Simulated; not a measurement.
The numbers below are computed, except where a source is named.
Pa55+, configuration [Kr] (the NIST ground configuration).

Level of theory: scalar-relativistic Kohn-Sham, exchange-only LDA, spin-polarised, spherical densities, point nucleus (a radial shooting solver on a logarithmic mesh with Libxc functionals).

Energy parts (eV):
part                   energy
total              -676201.42
kinetic             803139.89
electron-nucleus  -1593389.66
Hartree             122770.40
exchange             -8722.05

Orbitals (lengths in bohr, moments of r in powers of bohr; <r^-3> diverges for s and p1/2; r(max) is where P^2 peaks):
| orbital | occ. | eigenvalue (eV) | <r^4> | <r^-3> | <r> | r(max) |
|---|---|---|---|---|---|---|
| 1s | 2 | -116019.9 | 2.072e-07 | - | 0.01387 | 0.008281 |
| 2s | 2 | -24075.46 | 0.00002839 | - | 0.05819 | 0.04909 |
| 2p | 6 | -20579.12 | 0.00002555 | 45430 | 0.05407 | 0.04183 |
| 3s | 2 | -8206.066 | 0.0009462 | - | 0.1483 | 0.1380 |
| 3p | 6 | -7224.744 | 0.001094 | 11380 | 0.1515 | 0.1402 |
| 3d | 10 | -6393.197 | 0.0008137 | 1284 | 0.1371 | 0.1140 |
| 4s | 2 | -3895.572 | 0.01350 | - | 0.2962 | 0.2923 |
| 4p | 6 | -3531.543 | 0.01643 | 3912 | 0.3092 | 0.3061 |
| 4d | 0 | -3201.246 | 0.01655 | 436.6 | 0.3056 | 0.2994 |
| 5s | 0 | -2264.126 | 0.1051 | - | 0.5007 | 0.5179 |

The highest occupied level is 4p at -3531.5 eV. The density falls to 0.001 e/bohr^3 at r = 0.81 bohr. For comparison, the ionisation energy in NIST's Atomic Spectra Database is 3488 eV (theoretical). In exact Kohn-Sham theory the highest level is minus the ionisation energy, but local and semilocal functionals leave it too shallow, through self-interaction and a potential that decays too fast; potentials with the right tail come closer.

Beside tabulated values, note that scalar-relativistic runs lack spin-orbit coupling.

Run time: the run behind this took 0.21 s on one thread (processor not recorded).
